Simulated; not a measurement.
All-electron atom: Er V in [Xe] 4f10. Calculated with a radial shooting solver on a logarithmic mesh with Libxc functionals: Dirac Kohn-Sham, PBEsol, spin-unpolarised, spherical densities, finite nucleus; open shells fill j = l - 1/2 first; Fermi nuclear charge, rms radius 5.2516 fm.

X-ray form factor f0, the Fourier transform of the density (f0(0) = 64):

sin(theta)/lambda (1/angstrom)  f0 (electrons)
0.05                                    63.448
0.1                                     61.867
0.15                                    59.456
0.2                                     56.487
0.25                                    53.239
0.3                                     49.947
0.4                                     43.812
0.5                                     38.627
0.6                                     34.318
0.8                                     27.563
1                                       22.669
1.25                                    18.641
1.5                                     16.117
2                                       12.620

Cost: the run behind this took 0.15 s of wall time on one thread (processor not recorded).
